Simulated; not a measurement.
Species: Br II. Configuration: [Ar] 3d9 4s2 4p5 (not the ground configuration). All-electron calculation, scalar-relativistic Kohn-Sham, r2SCAN, spin-polarised, spherical densities, finite nucleus; open shells are filled with parallel spins first; meta-GGA in the generalised Kohn-Sham scheme; Fermi nuclear charge, rms radius 4.1629 fm. Program: a radial shooting solver on a logarithmic mesh with Libxc functionals.

Radial electron density D(r) = 4 pi r^2 rho(r):

r (bohr),D(r) (e/bohr),spin D(r)
0.003641,4.458,0.0000384
0.004741,6.877,0.0000646
0.006223,10.49,0.000114
0.008103,15.33,0.000206
0.01055,21.53,0.000396
0.01374,28.74,0.000806
0.01789,35.96,0.00171
0.02348,41.61,0.00379
0.03058,43.46,0.00808
0.03982,41.15,0.0166
0.05184,37.02,0.0319
0.06751,36.04,0.0572
0.08861,41.85,0.0983
0.1154,49.98,0.167
0.1502,50.47,0.309
0.1956,39.69,0.613
0.2568,28.55,1.16
0.3344,29.51,1.76
0.4354,34.51,1.97
0.5669,29.23,1.54
0.7382,16.40,0.881
0.969,7.607,0.597
1.262,5.657,0.696
1.643,4.867,0.695
2.139,2.914,0.436
2.786,1.069,0.157
3.656,0.2100,0.0272
4.761,0.02179,0.00206
6.2,0.0009923,0.0000399

D(r) has 3 maxima, at r = 0.0299, 0.133, 0.446 bohr, and minima at 0.0623, 0.285 bohr, inside which lie 2.07, 10.97 electrons.

The calculation behind this took 0.2 s (wall time) on one thread (processor not recorded).
